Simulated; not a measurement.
Reactions of CH₉GaSi₂, SMILES `[SiH3]C[SiH2][GaH2]`.

Gas-phase electronic energies from the program, PBE0-D4/def2-TZVP geometries. CBS: MP2 limit from def2 TZ/QZ plus the TZ coupled-cluster correction, frozen cores. This one scheme is used for every species. DFT in def2-TZVPP. No spin–orbit coupling; open shells (•) take unrestricted orbitals. For Ga, Ge outer-core shells are correlated without core-valence functions, which leaves a few kJ/mol of doubt a bond. Scalar relativity is left out up to krypton. One conformer a species, not always the lowest.

```csv
reaction,r2SCAN-D4 (eV),CCSD/CBS(def2) (eV),MP2/CBS(def2) (eV),ωB97X-V (eV)
`[SiH3]C[SiH2][GaH2]` + CH₃OH → `CO[SiH2]C[SiH3]` + `[GaH3]`,-0.71,-0.79,-0.78,-0.82
`[SiH3]C[SiH2][GaH2]` → `C[SiH2][GaH2]` + `[SiH2]`,2.79,2.49,2.81,2.63
`[SiH3]C[SiH2][GaH2]` + `[CH3][Ge][OH]` → `[CH3][Ge][O][SiH3]` + `C[SiH2][GaH2]`,-0.84,-0.95,-0.89,-0.92
`[SiH3]C[SiH2][GaH2]` → `[GaH2]`• + `[SiH2]C[SiH3]`•,3.04,3.24,3.38,3.26
`[SiH3]C[SiH2][GaH2]` + `N=C=N` → `N=C=N[SiH2][GaH2]` + `C[SiH3]`,-0.61,-0.68,-0.67,-0.67
`[SiH3]C[SiH2][GaH2]` + `N[SiH](N)O` → `N[SiH](N)O[SiH3]` + `C[SiH2][GaH2]`,-0.93,-1.02,-0.94,-1.00
`[SiH3]C[SiH2][GaH2]` + `OCS` → `[SiH3]COCS` + `[SiH3][GaH2]`,0.94,0.95,1.07,0.85
`[SiH3]C[SiH2][GaH2]` + `N=[C](O)[GaH2]` → `O/[C]([GaH2])=N/[SiH3]` + `C[SiH2][GaH2]`,-0.55,-0.54,-0.53,-0.54
`[SiH3]C[SiH2][GaH2]` + `O[SiH](Cl)Cl` → `O[Si]([SiH3])(Cl)Cl` + `C[SiH2][GaH2]`,0.11,0.12,0.22,0.08
`[SiH3]C[SiH2][GaH2]` + H–F → `F[SiH2]C[SiH3]` + `[GaH3]`,-1.17,-1.22,-1.17,-1.28
```

(1) Give the CCSD(T)/CBS values in the same order. (Estimate.)

Largest T1 diagnostic: 0.017, for `N=C=N`.

## Answers

(1) The calculation gave: -0.73, 2.58, -0.89, 3.34, -0.63, -0.95, 0.98, -0.52, 0.15, -1.14 eV.

Wall times of runs on species here (2 to 15 atoms): PBE0-D4/def2-TZVPP single point (24 runs), 0.15 to 8.5 s each on 2 to 4 threads, plus one NVIDIA H100 GPU for 2 of the runs; PBE0-D4/def2-TZVP vibrational analysis (19 runs), 0.9 s to 7.9 min each on 2 to 4 threads, plus one NVIDIA H100 GPU for one of the runs. They ran on various AMD EPYC, Arm Neoverse and Intel Xeon processors (where recorded). Some hosts and some GPUs were shared, so the times are rough. The program was a development build.
